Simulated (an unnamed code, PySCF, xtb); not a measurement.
Gas-phase reaction R1 → P1, each structure at its B3LYP-D3(BJ)/def2-TZVP stationary point, reached from a drawn start; harmonic modes at that level show minima.
R1, C4H6BN (SMILES B1C=CC=CN1) (charge 0, multiplicity 1, Z-matrix in Å and degrees):
```
N
H 1 1.0083
C 1 1.3617 2 115.77
C 3 1.3624 1 120.76 2 180.00
H 4 1.0806 3 119.18 1 -180.00
H 3 1.0820 1 117.22 2 0.00
C 4 1.4187 5 120.60 3 -180.00
C 7 1.3713 4 121.82 5 180.00
H 8 1.0839 7 118.10 4 -180.00
H 7 1.0859 8 120.69 9 0.00
B 1 1.4340 2 120.66 3 180.00
H 11 1.1910 1 117.95 2 0.00
```
P1, C4H6BN (SMILES B1NC2C=CC12) (charge 0, multiplicity 1):
```tsv
atom	x (Å)	y (Å)	z (Å)
C	0.6931	0.9711	0.8544
C	1.3802	0.5425	-0.2089
C	0.5465	-0.7093	-0.4331
B	-0.8788	-0.4987	-1.1571
N	-1.4765	-0.0967	0.0386
C	-0.2453	-0.2253	0.8404
H	0.7237	1.8687	1.4571
H	2.2097	0.9549	-0.7692
H	1.0515	-1.6736	-0.4397
H	-1.3353	-0.6093	-2.2490
H	-2.3410	0.3239	0.3365
H	-0.3278	-0.8483	1.7301
```

| level | reaction energy (kJ/mol) | minus MP2/CBS(cc-pVTZ, cc-pVQZ) + ΔCCSD(T)/cc-pVTZ |
|---|---|---|
| GFN2-xTB | 187.1 | -64.6 |
| HF/cc-pVTZ | 275.4 | 23.8 |
| HF/cc-pVQZ | 275.5 | 23.8 |
| SVWN5/def2-TZVPP | 253.1 | 1.4 |
| PBE/def2-TZVPP | 256.9 | 5.3 |
| PBE-D3(BJ)/def2-TZVPP | 258.2 | 6.6 |
| PBE-D4/def2-TZVPP | 257.7 | 6.1 |
| BLYP/def2-TZVPP | 283.7 | 32.1 |
| BLYP-D3(BJ)/def2-TZVPP | 286.6 | 35.0 |
| revPBE/def2-TZVPP | 255.5 | 3.9 |
| revPBE-D3(BJ)/def2-TZVPP | 259.0 | 7.3 |
| revPBE-D4/def2-TZVPP | 258.1 | 6.4 |
| r2SCAN/def2-TZVPP | 274.4 | 22.7 |
| r2SCAN-D3(BJ)/def2-TZVPP | 274.8 | 23.2 |
| B97M-V/def2-TZVPP | 268.1 | 16.4 |
| B3LYP/def2-TZVPP | 280.7 | 29.1 |
| B3LYP-D3(BJ)/def2-TZVPP | 283.1 | 31.5 |
| PBE0-D3(BJ)/def2-TZVPP | 255.8 | 4.1 |
| PBE0-D4/def2-TZVPP | 255.3 | 3.7 |
| BHLYP/def2-TZVPP | 279.1 | 27.5 |
| BHLYP-D4/def2-TZVPP | 280.2 | 28.6 |
| M06-2X/def2-TZVPP | 257.0 | 5.3 |
| CAM-B3LYP/def2-TZVPP | 269.8 | 18.2 |
| CAM-B3LYP-D3(BJ)/def2-TZVPP | 271.0 | 19.4 |
| CAM-B3LYP-D4/def2-TZVPP | 270.6 | 19.0 |
| wB97X-V/def2-TZVPP | 244.5 | -7.2 |
| wB97M-V/def2-TZVPP | 250.4 | -1.2 |
| B2PLYP/def2-TZVPP | 273.7 | 22.1 |
| B2PLYP-D3(BJ)/def2-TZVPP | 274.9 | 23.2 |
| B2PLYP-D4/def2-TZVPP | 274.3 | 22.7 |
| MP2/cc-pVDZ | 259.7 | 8.1 |
| MP2/cc-pVTZ | 258.4 | 6.7 |
| MP2/CBS(cc-pVTZ, cc-pVQZ) | 256.4 | 4.8 |
| SCS-MP2/cc-pVDZ | 252.6 | 1.0 |
| SCS-MP2/cc-pVTZ | 252.2 | 0.6 |
| SCS-MP2/cc-pVQZ | 251.3 | -0.4 |
| CCSD/cc-pVDZ | 251.1 | -0.6 |
| CCSD(T)/cc-pVDZ | 253.9 | 2.3 |
| CCSD(T)/cc-pVTZ | 253.6 | 1.9 |
| MP2/CBS(cc-pVTZ, cc-pVQZ) + ΔCCSD(T)/cc-pVTZ | 251.6 | 0.0 |

 The comparison column counts from a level with limits of its own.

P less R. No zero-point or thermal terms.

Frozen-core correlation throughout. CBS(a, b) extrapolates the correlation energy as X⁻³ and adds the Hartree–Fock energy of set b.

Codes used: unnamed code (Gaussian orbitals); PySCF for M06-2X and the D3/D4 terms; xtb for the GFN methods. Each number belongs to the level named beside it.

The unnamed code is an electronic-structure program.
